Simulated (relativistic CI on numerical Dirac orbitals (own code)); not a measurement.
# Inner-shell lines of Cn⁹⁹⁺

Method of calculation: Dirac-Coulomb-Breit CI, orbitals from a KLI potential per configuration, a model potential for QED, unscaled Slater integrals (own radial code, finite nucleus).

CI space (outside the closed core 1s2 2p6): 2s²3s²3p, 2s3s²3p², 2s3s²3p4p, 2s3s3p³, 2s3s3p²4p, 2s²3s3p². Levels of other configurations are missing.

The table holds the strongest lines. The upper levels have an inner-shell vacancy. Auger decay, open to those above the ionisation limit, is not computed, and radiative decays to configurations outside the model are missing too. Absolute energies can be off by a few tenths of a per cent, so close lines can change order. LS names give the leading component, which can be well under half, for lower levels too. Brackets number the levels in order of energy.

```csv
λ (Å),Upper,Lower,A (s⁻¹),gA (s⁻¹)
0.410889,2s3s3p³ ⁴P°5/2 [16],2s²3s3p² ²D5/2 [5],2.41e+15,1.44e+16
0.410522,2s3s²3p² ⁴P1/2 [11],2s²3s²3p ²P°1/2 [1],5.25e+15,1.05e+16
0.410498,2s3s²3p² ⁴P3/2 [12],2s²3s²3p ²P°3/2 [3],2.13e+15,8.52e+15
0.410438,2s3s3p³ ⁴P°5/2 [16],2s²3s3p² ⁴P3/2 [4],2.73e+15,1.64e+16
0.410378,2s3s3p³ ⁴D°7/2 [24],2s²3s3p² ⁴P5/2 [8],3.45e+15,2.76e+16
0.410362,2s3s²3p² ²D5/2 [13],2s²3s²3p ²P°3/2 [3],3.47e+15,2.08e+16
0.410342,2s3s²3p² ²P1/2 [14],2s²3s²3p ²P°3/2 [3],3.50e+15,7.01e+15
0.410324,2s3s3p³ ²P°3/2 [17],2s²3s3p² ²D5/2 [5],2.84e+15,1.14e+16
0.410116,2s3s²3p² ²D3/2 [15],2s²3s²3p ²P°3/2 [3],1.38e+15,5.51e+15
0.409952,2s3s3p³ ²P°3/2 [19],2s²3s3p² ²P1/2 [6],1.52e+15,6.10e+15
0.373201,2s3s3p³ ²P°3/2 [17],2s²3s3p² ⁴P1/2 [2],1.49e+15,5.95e+15
0.372701,2s3s²3p² ²D3/2 [15],2s²3s²3p ²P°1/2 [1],1.59e+15,6.38e+15
0.372598,2s3s3p³ ⁴S°3/2 [25],2s²3s3p² ⁴P3/2 [4],2.07e+15,8.28e+15
0.372597,2s3s3p³ ²D°5/2 [26],2s²3s3p² ²D5/2 [5],1.97e+15,1.18e+16
0.372372,2s3s²3p² ²P3/2 [21],2s²3s²3p ²P°3/2 [3],2.52e+15,1.01e+16
0.314421,2s3s3p²4p ⁴D°7/2 [58],2s²3s3p² ²D5/2 [5],1.19e+15,9.53e+15
0.314323,2s3s3p²4p ⁶D°5/2 [57],2s²3s3p² ⁴P3/2 [4],9.88e+14,5.93e+15
0.314303,2s3s²3p4p ⁴D3/2 [34],2s²3s²3p ²P°1/2 [1],1.25e+15,5.00e+15
0.313819,2s3s²3p4p ²D5/2 [53],2s²3s²3p ²P°3/2 [3],1.29e+15,7.74e+15
0.304342,2s3s²3p4p ²D5/2 [74],2s²3s²3p ²P°3/2 [3],8.70e+14,5.22e+15
```

The calculation behind this took 0.28 s on one thread (processor not recorded).
